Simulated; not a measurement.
Final energies of [MgCl]+ ([Mg+][Cl]) in kcal/mol relative to the state "singlet", each level at its own relaxed geometry (unnamed code in def2-TZVP; correlated levels with the program's default frozen cores; open shells unrestricted; singlets unrestricted at r2SCANh, unrestricted at CAM-B3LYP, restricted at MP2, restricted at CCSD(T)). These are local relaxations, not a global search.

The multiplicity alone is fixed; the levels may sit in different spatial states of the open shells.

CCSD(T) started from a stationary point reached with r2SCANh/def2-TZVP; MP2 started from a stationary point reached with r2SCANh/def2-TZVP, and so inherits that basin.

The structure taken as zero, at frozen-core CCSD(T)/def2-TZVP:

```xyz
2

Mg    -0.6203    -0.6097    -0.6039
Cl     0.6203     0.6097     0.6039
```
Charge +1, spin multiplicity 1.

```
state          ends at CCSD(T) as  r2SCANh  CAM-B3LYP   MP2  CCSD(T)
-------  ------------------------  -------  ---------  ----  -------
singlet  bonds of the start (C∞v)      0.0        0.0   0.0      0.0
triplet  bonds of the start (C∞v)     62.0       59.2  63.5        …
```

Estimate the withheld CCSD(T) energies.


- triplet, CCSD(T): 60.6

Frozen core orbitals: 6, fewer than the noble-gas cores hold.
